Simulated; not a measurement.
Energy profile

The step: CH₄Cl₂Si ([CH3][SiH]([Cl])[Cl]) → CH₃ClSi ([CH2][SiH][Cl]) + HCl; bonds formed: Cl2–H4; bonds broken: Si1–Cl2, C3–H4 (atoms numbered as in the saddle structure below).

```
8
angstrom
Si -0.5647 0.6483 0.3091
Cl -0.9796 -1.9783 -0.7583
C 1.0527 0.2813 -0.1134
H 0.1488 -1.1143 -0.5546
H -1.5657 1.2362 -0.5929
Cl -1.3149 0.3310 2.1492
H 1.4440 0.6429 -1.0588
H 1.7794 -0.0471 0.6197
```

Electronic energies by CCSD(T) at an estimated basis limit (MP2 extrapolated from triple and quadruple zeta, plus CCSD(T) − MP2 in triple zeta), on PBE0-D4/def2-TZVP structures; CH₄Cl₂Si, closed shell; no counterpoise correction. Computed with an electronic-structure code (basis: def2-TZVPP and def2-QZVPP); correlated methods freeze the cores. Extrapolation: Hartree–Fock as exp(−7.88 √X), correlation as X^−2.97.

(1) Give the profile in eV, counted from the start structure. (Judge from chemistry; the value comes from the calculation.)

The T1 diagnostic stays at or below 0.014. The restricted Hartree–Fock reference is unstable towards an unrestricted one at one or more of these structures.

## Answers

(1) By the calculation:
```csv
point,eV
start structure,0.000
saddle,3.694
end structure,3.367
"separated: CH₃ClSi (linked as [CH2][SiH][Cl]; Si1, C3, H5, Cl6, H7, H8; singlet) + HCl (Cl2, H4; singlet)",3.527
```

For scale, one of the runs: CCSD(T)/def2-TZVPP, 213 basis functions, launched by `dft run in.yaml --threads 4 --pin off --events-out ev --progress --plain --max-ram 9574MiB`. Hardware: 4 CPU threads of an Intel Xeon Platinum 8375C, shared host. Wall time 33 s; peak host memory 2.7 GiB.
